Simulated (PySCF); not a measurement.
All values below come from B3LYP-D3(BJ)/def2-TZVP // PBE-D3(BJ)/def2-SVP (PySCF). All species are isolated molecules in the gas phase. B3LYP has the VWN-RPA correlation part, as in Gaussian. 

Reference species: [Zn(CH3)(Cl)] (neutral, multiplicity 1).

```yaml
charge on the central atom (Mulliken): 0.45 e
coordination_number: 2
charge on the central atom (meta-Löwdin): 1.10 e
```

Changed species: [Zn(CH3)(Br)] (Y = Br; the reference has Y = Cl).

### Question
Give the shifts of the charge on the central atom (Mulliken), coordination number and charge on the central atom (meta-Löwdin).

### Answer
the charge on the central atom (Mulliken) falls by 0.03 e, to 0.42 e; the coordination number stays at 2; the charge on the central atom (meta-Löwdin) decreases by 0.02 e, to 1.08 e.
